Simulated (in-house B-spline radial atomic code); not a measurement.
Configurations of Cf⁴⁺, with energies counted from [Rn] 5f8. Method: Dirac-Hartree-Fock, average of configuration, Fermi nucleus of rms radius 5.84348 fm. Calculated with a B-spline radial code for spherical atoms. Energies include first-order Breit, QED and recoil terms.

Occupations are held fixed; configurations that lie above the ionisation limit could autoionise.

```tsv
configuration	E - E(ref) (eV)	highest orbital	its <r> (bohr)
[Rn] 5f7 6d1	13.585	6d5/2	2.144
[Rn] 5f7 7p1	24.529	7p3/2	3.505
[Xe] 4f14 5d10 5f8 6s2 6p5 7s1	34.925	7s1/2	2.826
[Rn] 5f7 8d1	41.192	8d5/2	7.343
[Rn] 5f7 9g1	50.103	9g7/2	21.95
[Xe] 4f14 5d10 5f8 6s2 6p5 8s1	51.865	8s1/2	5.032
[Xe] 4f14 5d10 5f8 6s2 6p5 7d1	51.926	7d5/2	4.562
```

(1) Order these further configurations by energy, lowest first.
A. [Xe] 4f14 5d10 5f8 6s2 6p5 10s1
B. [Rn] 5f7 10p1
C. [Xe] 4f14 5d9 5f8 6s2 6p6 8p1
D. [Rn] 5f7 6g1
E. [Xe] 4f14 5d10 5f8 6s2 6p5 6g1

(2) How far above the reference does [Xe] 4f14 5d9 5f8 6s2 6p6 10p1 lie?

(3) How far above the reference does [Xe] 4f14 5d10 5f8 6s2 6p5 9s1 lie?

(4) How far above the reference does [Xe] 4f14 5d9 5f8 6s2 6p6 9p1 lie?

## Answers

(1) D (44.801 eV), B (46.187 eV), E (62.981 eV), A (63.341 eV), C (170.12 eV).

(2) 179.36 eV; its least bound orbital is 10p3/2 with <r> = 12.57 bohr.

(3) 59.324 eV; its least bound orbital is 9s1/2 with <r> = 7.8 bohr.

(4) 176.04 eV; its least bound orbital is 9p3/2 with <r> = 8.95 bohr.

Cost: 16 timed runs behind this took 1.5 to 4.1 s of wall time each (median 1.8 s), on one thread (processor not recorded).
